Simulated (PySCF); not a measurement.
## Atomic charges by several schemes

CF3C≡CCF3, C4F6.
Cartesian coordinates in Å at the PBE0-D3(BJ)/def2-SVP level; atoms count from 1:
```
atom  x, y, z in Å
F1     2.7615    0.0729    0.6120
C2     1.8861    0.8625   -0.0012
F3     2.3099    1.0704   -1.2433
F4     1.8619    2.0304    0.6322
C5     0.5462    0.2473   -0.0047
C6    -0.5493   -0.2541   -0.0041
C7    -1.8930   -0.8610    0.0001
F8    -2.7512   -0.0985   -0.6687
F9    -1.8682   -2.0607   -0.5702
F10   -2.3392   -0.9997    1.2440
```

Density: PBE0/pcSseg-1 (PySCF); schemes: Mulliken, IAO, Hirshfeld and ESP-fitted. Isolated species at its PBE0-D3(BJ)/def2-SVP geometry, gas phase.

Problem. Atoms with like bonding are taken together and averaged. At which atom do the 4 schemes differ most?

Solution. At C2/C7: from +0.277 (Hirshfeld) to +0.859 e (Mulliken), 0.582 e apart.

Problem. Which atoms carry the lowest charge in the Mulliken, IAO, Hirshfeld and ESP-fitted schemes?

Solution. All schemes agree: Mulliken F1 (×6) (-0.247); IAO F1 (×6) (-0.259); Hirshfeld F1 (×6) (-0.077); ESP-fitted F1 (×6) (-0.171).

Problem. Tabulate the Mulliken, IAO, Hirshfeld and ESP-fitted charges.

Solution. In e; atoms taken as equivalent share a row and are averaged (×n: the atom named and its like, n in all):

```
   atom              environment  Mulliken     IAO  Hirshfeld  ESP-fitted
F1 (×6)  fluorine of a CF3 group    -0.247  -0.259     -0.077      -0.171
  C2/C7               CF3 carbon    +0.859  +0.820     +0.277      +0.627
  C5/C6            alkyne carbon    -0.118  -0.043     -0.045      -0.115
```

Mean size of the charges over all atoms: Mulliken 0.343 e, IAO 0.328 e, ESP-fitted 0.251 e, Hirshfeld 0.111 e. Each set sums to the total charge, 0, to within 0.001 e. The ESP scheme is a least-squares fit of atom-centred charges to the potential on four shells outside the van der Waals surface, with the total charge fixed. The Mulliken scheme counts on each atom the diagonal of the density matrix times the overlap matrix over that atom's basis functions.

Problem. Sum the charges by element.

Solution. 
```tsv
element	atoms	Mulliken	IAO	Hirshfeld	ESP-fitted
F	6	-1.482	-1.553	-0.464	-1.023
C	4	+1.482	+1.553	+0.464	+1.023
```

Problem. How many electrons does the ESP-fitted scheme count on F10?

Solution. Its own charge is -0.173 e, so Z − q = 9.173.

The PBE0/pcSseg-1 NMR shielding run behind this (10 atoms in its input) took 20 s of wall time on one thread (processor not recorded).
